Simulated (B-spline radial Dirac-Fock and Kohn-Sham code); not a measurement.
**The Dy-like isoelectronic sequence (66 electrons), Z = 88 to 103**

Method: Dirac-Fock ΔSCF + Breit + QED. Computed with an atomic code on a B-spline grid. Binding energies in eV, tabulated ground configurations ([Kr] 4d10 4f14 5s2 5p4 throughout). Electron correlation is not included.

```
  ion    2p1/2    2p3/2   3d5/2      4s  outermost level  NIST ionisation energy
Ra²²⁺  19030.7  15989.9  3640.9  1731.7       626.0 (5p)                630 ± 30
Ac²³⁺  19661.4  16448.0  3785.6  1822.1       668.8 (5p)                670 ± 30
Th²⁴⁺  20307.8  16913.5  3933.3  1915.1       712.9 (5p)                720 ± 40
Pa²⁵⁺  20970.6  17386.2  4084.1  2010.9       758.3 (5p)                760 ± 40
 U²⁶⁺  21650.0  17866.3  4237.9  2109.2       805.0 (5p)                800 ± 40
Np²⁷⁺  22346.7  18353.7  4394.7  2210.5       853.1 (5p)                850 ± 40
Pu²⁸⁺  23060.8  18848.4  4554.5  2314.4       902.4 (5p)                890 ± 40
Am²⁹⁺  23793.2  19350.4  4717.4  2421.3       953.0 (5p)                940 ± 50
Cm³⁰⁺  24544.4  19859.7  4883.2  2531.1      1005.0 (5p)                990 ± 50
Bk³¹⁺  25314.8  20376.4  5052.0  2643.8      1058.2 (5p)               1040 ± 50
Cf³²⁺        ?        ?       ?       ?                ?                       ?
Es³³⁺  26915.9  21431.9  5398.6  2878.2      1168.8 (5p)               1140 ± 60
Fm³⁴⁺  27747.9  21970.7  5576.4  3000.0      1226.1 (5p)               1190 ± 60
Md³⁵⁺  28602.0  22516.8  5757.2  3125.0      1284.8 (5p)               1250 ± 60
No³⁶⁺  29478.8  23070.3  5940.9  3253.2      1344.9 (5p)               1300 ± 70
Lr³⁷⁺  30379.1  23631.2  6127.5  3384.7      1406.3 (5p)               1360 ± 70
```

Task: Fill in the row of Cf³²⁺.

Result: 2p1/2 26105.0, 2p3/2 20900.5, 3d5/2 5223.9, 4s 2759.5, outermost 1112.9 (5p), NIST 1090 ± 50 eV.

NIST's values are for the lowest levels; a dash marks a value that is missing or belongs to another shell. Their kind here: theoretical. Where a p, d or f shell is open in either ion the computed value averages over both j values and all terms, while the table refers to the lowest levels; that difference holds spin-orbit splitting (largest in heavy or highly charged ions), term energies where several electrons share open shells, and correlation, and it can reach 10 % or more.
